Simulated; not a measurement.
Geometry (Å), basis def2-SVPD:
```xyz
2

Se     0.00000     0.00000    -0.68077
Cl     0.00000     0.00000     1.36154
```

Output of a run of the program:

```
WARN dft: RAYON_NUM_THREADS=1 ignored (pool sized by the plan → 1); use --threads N
Functional definition: HF
integrals: 0.04 GiB planned
636 factors; integrals over basis functions are off by at most 6.3e-4 eV
mean field: 0.21 GiB planned
mean field evaluation 1: about -77782.6865 eV, gradient 1.9e1 eV
mean field evaluation 2: about -77782.7211 eV, gradient 1.9e1 eV
mean field evaluation 4: about -77783.8884 eV, gradient 1.8e0 eV
mean field evaluation 8: about -77783.9049 eV, gradient 2.4e-1 eV
mean field evaluation 16: about -77782.6861 eV, gradient 1.9e1 eV
mean field evaluation 32: about -77783.9058 eV, gradient 2.9e-6 eV
mean field evaluation 64: about -77783.9058 eV, gradient 1.6e-3 eV
mean field -77783.90580550 eV, -2858.5058145272 hartree, gradient 5.4e-6 eV, S^2 0.000000; 3 other end points of the search recorded, 0 dependent functions left out; unrestricted orbitals would lower it
mean field evaluation 96: about -77785.0111 eV, gradient 2.1e0 eV
unrestricted determinant -77785.32126354 eV, -2858.5578316507 hartree, S^2 1.0265
19 core orbitals not correlated
reference -77783.90580550 eV, -2858.5058145272 hartree; 6, 6 occupied and 43, 43 virtual orbitals, 636 factors
densities: 0.13 GiB planned
second order -6.74882648 eV of doubles, -0.00000000 eV of singles
coupled cluster: 0.11 GiB planned
cycle   1  -7.14372109 eV  change   -3.9e-1 eV  update   1.0e-1
cycle   2  -7.39719561 eV  change   -2.5e-1 eV  update   4.0e-2
cycle   3  -7.51331765 eV  change   -1.2e-1 eV  update   3.2e-2
cycle   4  -7.51038981 eV  change    2.9e-3 eV  update   1.4e-2
cycle   5  -7.51554063 eV  change   -5.2e-3 eV  update   7.1e-3
cycle   6  -7.51877515 eV  change   -3.2e-3 eV  update   4.2e-3
cycle   7  -7.52141705 eV  change   -2.6e-3 eV  update   2.8e-3
cycle   8  -7.52268076 eV  change   -1.3e-3 eV  update   1.2e-3
cycle   9  -7.52264581 eV  change    3.5e-5 eV  update   3.7e-4
cycle  10  -7.52270257 eV  change   -5.7e-5 eV  update   1.3e-4
cycle  11  -7.52275244 eV  change   -5.0e-5 eV  update   5.2e-5
cycle  12  -7.52274098 eV  change    1.1e-5 eV  update   2.0e-5
cycle  13  -7.52272952 eV  change    1.1e-5 eV  update   7.5e-6
cycle  14  -7.52272410 eV  change    5.4e-6 eV  update   2.5e-6
coupled cluster: 0.11 GiB planned
perturbative correction -0.36154022 eV, -0.0132863581 hartree
the calculation of the forces begins
Total energy: -77791.79006983 eV, -2858.7955558969 hartree
Atom 0 at    -0.000000    -0.000000    -0.680772 Å, force    -0.000000     0.000000    -0.974116 eV/Å
Atom 1 at     0.000000     0.000000     1.361543 Å, force     0.000000     0.000000     0.974115 eV/Å
Dipole moment:    -0.000000    -0.000000    -0.032231 e Å
```

### Question
Write an input that produces this run.

### Answer
The run is the spin-restricted closed-shell singlet of SeCl⁺, with one of the two π* orbitals doubly filled. This is an excited state: the ion is valence-isoelectronic with O₂ and has a triplet ground state. The input is not unique; one that fits is 
Input:
```yaml
crystal:
  periodic: [false, false, false]
  atoms:
    - {symbol: Se, position_ang: [-0.00000000, -0.00000000, -0.68077172]}
    - {symbol: Cl, position_ang: [0.00000000, 0.00000000, 1.36154344]}
basis:
  gaussian:
    orbitals: def2-SVPD
total_charge: 1
magnetization: {spin_polarized: false}
correlation: {method: ccsd_t, electrons: outside_noble_gas}
output: {forces: true}
```
